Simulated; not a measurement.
## Cost against result

Saddle point of C3H10Si, closed shell (C₃H₁₀Si (C[SiH](C)C) → C₂H₆Si (C[Si]C) + CH₄; bonds formed: C2–H3; bonds broken: Si1–C2, Si1–H3), PBE0-D4/def2-TZVP structure:

Si1  (-0.622, -0.220, 0.072)
C2  (0.846, -1.625, -0.381)
H3  (0.947, -0.121, -0.175)
C4  (-0.274, 0.601, 1.763)
C5  (-0.793, 1.057, -1.341)
H6  (0.435, -2.056, -1.292)
H7  (1.919, -1.469, -0.533)
H8  (0.721, -2.318, 0.449)
H9  (-1.219, 0.763, 2.288)
H10  (0.248, 1.557, 1.693)
H11  (0.323, -0.074, 2.383)
H12  (-0.446, 0.615, -2.279)
H13  (-1.847, 1.308, -1.477)
H14  (-0.239, 1.982, -1.171)
(Å)

Barriers are electronic and count from the start structure reached by relaxing down the imaginary mode.

Program: an electronic-structure code. Basis: as named in each row. Cores are frozen in the correlated methods. B3LYP uses VWN-RPA correlation. Extrapolation: Hartree–Fock as exp(−7.88 √X), correlation as X^−2.97.

Times are rough, for one single point on 4 threads of a shared host (Arm Neoverse V1).

The estimate by CCSD(T) at an estimated basis limit (MP2 extrapolated from triple and quadruple zeta, plus CCSD(T) − MP2 in triple zeta) is 4.055 eV.

| method | basis | time (s) | barrier (eV) | method less estimate |
| --- | --- | --- | --- | --- |
| HF | STO-3G | under 1 | 6.479 | 2.425 |
| PBE-D4 | STO-3G | under 1 | 4.928 | 0.873 |
| SPW92 | def2-SVP | under 1 | 3.450 | -0.605 |
| B3LYP-D4 | 6-31G | under 1 | 3.830 | -0.225 |
| PBE-D4 | def2-SVP | under 1 | 3.542 | -0.513 |
| PBE0-D4 | def2-SVP | under 1 | 3.868 | -0.186 |
| SPW92 | def2-TZVPP | 1 | 3.479 | -0.575 |
| PBE-D4 | def2-TZVPP | 2 | 3.562 | -0.493 |
| BLYP-D4 | def2-TZVPP | 2 | 3.701 | -0.354 |
| B3LYP-D4 | def2-TZVPP | 3 | 3.963 | -0.092 |
| BHLYP-D4 | def2-TZVPP | 3 | 4.355 | 0.300 |
| PBE0-D4 | def2-TZVPP | 3 | 3.887 | -0.168 |
| CAM-B3LYP-D4 | def2-TZVPP | 3 | 4.165 | 0.110 |
| wB97M-V | def2-SVP | 4 | 4.006 | -0.049 |
| r2SCAN-D4 | def2-TZVPP | 4 | 3.867 | -0.187 |
| r2SCAN0-D4 | def2-TZVPP | 5 | 4.071 | 0.016 |
| CCSD(T) | def2-SVP | 6 | 4.044 | -0.010 |
| RPA on PBE | def2-TZVPP | 6 | 3.921 | -0.134 |
| B2PLYP | def2-TZVPP | 7 | 4.051 | -0.004 |
| PBE-QIDH | def2-TZVPP | 8 | 4.140 | 0.085 |
| wB97X-V | def2-TZVPP | 8 | 4.185 | 0.131 |
| wB97M-V | def2-TZVPP | 8 | 4.043 | -0.012 |
| B97M-V | def2-TZVPP | 10 | 3.934 | -0.121 |
| MP2 | def2-QZVPP | 32 | 4.130 | 0.076 |
| CCSD(T) | def2-TZVPP | 170 | 4.050 | -0.005 |

All methods are single points on the PBE0-D4 structures.

No T1 diagnostic of these runs exceeds 0.016. The restricted Hartree–Fock reference is unstable towards an unrestricted one at one or more of these structures.

Losses and insertions of silylenes and their heavier kin drive the gas-phase chemistry of silicon and germanium vapour deposition.
